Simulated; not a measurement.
Species: neutral hydrogen. Configuration: 1s0.5 2p0.5 (fractional occupations, a model configuration).

Method: non-relativistic Kohn-Sham, SOGGA, spin-unpolarised, spherical densities, point nucleus; without spin polarisation the odd electron is poorly described; computed with a radial shooting solver on a logarithmic mesh with Libxc functionals.

Energy parts (eV):
total: -8.183
kinetic: 8.019
electron-nucleus: -16.305
Hartree: 3.703
exchange-correlation: -3.599

Orbitals (lengths in bohr, moments of r in powers of bohr; <r^-3> diverges for s and p1/2; r(max) is where P^2 peaks):
| orbital | occ. | eigenvalue (eV) | <r^-3> | r(max) |
|---|---|---|---|---|
| 1s | 0.5 | -10.1997 | - | 0.9607 |
| 2s | 0 | -1.1848 | - | 6.697 |
| 2p | 0.5 | -0.8451 | 0.01362 | 6.678 |

The highest occupied level is 2p at -0.845 eV. The configuration is held as typed, so some empty levels lie below it. The density falls to 0.001 e/bohr^3 at r = 2.64 bohr. Virial ratio -V/T = 2.02045.

The run behind this took 0.1 s on one thread (processor not recorded).
